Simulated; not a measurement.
The numbers below are computed, except where a source is named.
All-electron atom: Am3+ in [Rn] 5f6 (the NIST ground configuration).

Code: a radial shooting solver on a logarithmic mesh with Libxc functionals. Model: scalar-relativistic Kohn-Sham, LDA (Slater exchange, Perdew-Zunger correlation), spin-polarised, spherical densities, point nucleus; open shells are filled with parallel spins first (spin-orbit coupling, left out, can overturn this in heavy ions).

Energy parts (hartree):
| part | energy |
|---|---|
| total | -30374.1400 |
| kinetic | 36290.0907 |
| electron-nucleus | -77341.2592 |
| Hartree | 11162.0604 |
| exchange-correlation | -485.0319 |

Orbitals (lengths in bohr, moments of r in powers of bohr):
orbital,occ.,eigenvalue (hartree),<r^4>,<1/r>
1s up,1,-4615.602,1.642e-07,130.6
1s down,1,-4615.602,1.642e-07,130.6
2s up,1,-874.5613,0.00002215,30.77
2s down,1,-874.5600,0.00002215,30.77
2p up,3,-717.7841,0.00002091,25.16
2p down,3,-717.7829,0.00002091,25.16
3s up,1,-223.8278,0.0007806,11.30
3s down,1,-223.8039,0.0007805,11.30
3p up,3,-180.6876,0.0009564,9.734
3p down,3,-180.6628,0.0009563,9.734
3d up,5,-145.2480,0.0007411,8.998
3d down,5,-145.2279,0.0007409,8.999
4s up,1,-58.81044,0.01553,4.941
4s down,1,-58.79263,0.01552,4.941
4p up,3,-44.74628,0.02197,4.302
4p down,3,-44.72982,0.02196,4.302
4d up,5,-31.29217,0.02732,3.887
4d down,5,-31.27412,0.02728,3.887
4f up,7,-17.25670,0.02983,3.548
4f down,7,-17.23142,0.02972,3.548
5s up,1,-14.05670,0.2679,2.255
5s down,1,-13.97787,0.2657,2.261
5p up,3,-9.63153,0.4476,1.933
5p down,3,-9.53242,0.4436,1.939
5d up,5,-5.16724,0.8919,1.612
5d down,5,-5.05033,0.8871,1.618
5f up,6,-1.13926,6.610,1.071
5f down,0,-1.02440,7.795,1.054
6s up,1,-2.91292,6.112,0.9712
6s down,1,-2.80240,6.357,0.9618
6p up,3,-1.83275,14.28,0.7737
6p down,3,-1.74957,15.31,0.7594
6d up,0,-0.86871,63.88,0.5272
6d down,0,-0.82723,72.19,0.5094
6f up,0,-0.32862,1110,0.2570
6f down,0,-0.32137,1242,0.2510
7s up,0,-0.85614,151.6,0.4143
7s down,0,-0.83274,162.7,0.4068
7p up,0,-0.60605,366.7,0.3333
7p down,0,-0.59089,396.6,0.3272

The highest occupied level is 5f up at -31.001 eV. The density falls to 0.001 e/bohr^3 at r = 3.47 bohr. Spin moment in Bohr magnetons: 6. For comparison, the ionisation energy in NIST's Atomic Spectra Database is 36.8 eV (semi-empirical). In exact Kohn-Sham theory the highest level is minus the ionisation energy, but local and semilocal functionals leave it too shallow, through self-interaction and a potential that decays too fast; potentials with the right tail come closer. Summed over all electrons, <r^2> = 50.67 bohr^2, which gives a Langevin (diamagnetic) susceptibility term of -40.1 x 10^-6 cm^3/mol.

The calculation behind this took 0.66 s of wall time on one thread (processor not recorded).
